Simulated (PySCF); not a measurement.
C4H3FNOS (doublet state).
Geometry (GFN2-xTB, Å), atoms numbered from 1 in this order:
```
atom  x, y, z in Å
C1     1.7700    0.0084    0.3831
C2     0.6662    0.4462   -0.1988
C3     0.2466    1.7702   -0.3661
N4    -0.1236    2.8444   -0.5244
S5    -0.4926   -0.8375   -0.9352
O6     0.1137   -2.1178   -0.6069
C7    -1.7681   -0.6140    0.2592
F8    -2.6265    0.3848    0.0316
H9     2.4955    0.6669    0.8320
H10    1.9582   -1.0540    0.4199
H11   -2.2340   -1.4949    0.6797
```

The hyperfine couplings belong to this conformer and change with its torsions.

Identity: `C=C(C#N)[S@@](=O)[CH]F` [radical].

Computed, not measured: PySCF 2.14.0, UKS B3LYP, pcH-1 on C F H N O S, non-relativistic, mean-field spin-orbit, GIAO. Geometry: GFN2-xTB, one conformer, isolated molecule. Couplings are sensitive to structure, and on GFN2-xTB geometries they can be far from those on DFT ones. The SCF solution wasn't tested for stability.

Q: What is the g tensor, term by term?

A: 
```tsv
Δg (ppm)	1	2	3
relativistic mass correction	-210	-210	-210
gauge correction	30	61	55
orbital Zeeman/spin–orbit	-337	1351	2824
total	-516	1202	2669
```

So g = 2.00180, 2.00352, 2.00499 and g_iso = 2.00344; the tensor is rhombic: the two nearest values differ by 46 % of g3 − g1. Axes: g3 points within 14° of the C7–H11 bond.

Q: Average each term over the three axes. Which is largest in size?

A: The orbital-Zeeman/spin–orbit term 1279, the mass correction -210 and the gauge correction 49 ppm, for a total of 1118 ppm. The orbital-Zeeman/spin–orbit term is the largest in size. The mass correction is the same along every axis, so the anisotropy comes from the other two: their spans along these axes are 31 (gauge) and 3161 ppm (orbital Zeeman/spin–orbit).

Q: What are the electron Larmor frequencies g μB B/h along the three axes at 340 mT?

A: 9.5260, 9.5342, 9.5412 GHz for g1, g2 and g3, a range of 15.2 MHz.

Q: In a frozen sample, at which fields do the three g values resonate at 9.5, 34, 94 and 263 GHz (hyperfine left aside), and which band first spreads them over more than twice a line width of 0.5 mT?

A: 
```csv
band,GHz,B(g3) mT,B(g2) mT,B(g1) mT,spread mT
X,9.5,338.53,338.78,339.07,0.54
Q,34.0,1211.59,1212.48,1213.52,1.93
W,94.0,3349.69,3352.14,3355.02,5.33
J,263.0,9372.00,9378.86,9386.92,14.91
```

The spread grows in proportion to the frequency. Q band is the first where it exceeds 1.0 mT.

The Mulliken spin populations are largest on C7 (+0.86) and F8 (+0.08). C7 is the only atom above +0.15. The angles at C7 add up to 348.0°, so it is slightly pyramidal.

The HOMO–LUMO gaps are 4.43 eV among the α and 4.48 eV among the β orbitals.

The run took 59 s wall (grids of density and orbitals included) on Arm Neoverse V2, one thread, shared host with 96 logical CPUs at a one-minute load of 48, and the process peaked at 0.92 GiB of memory.
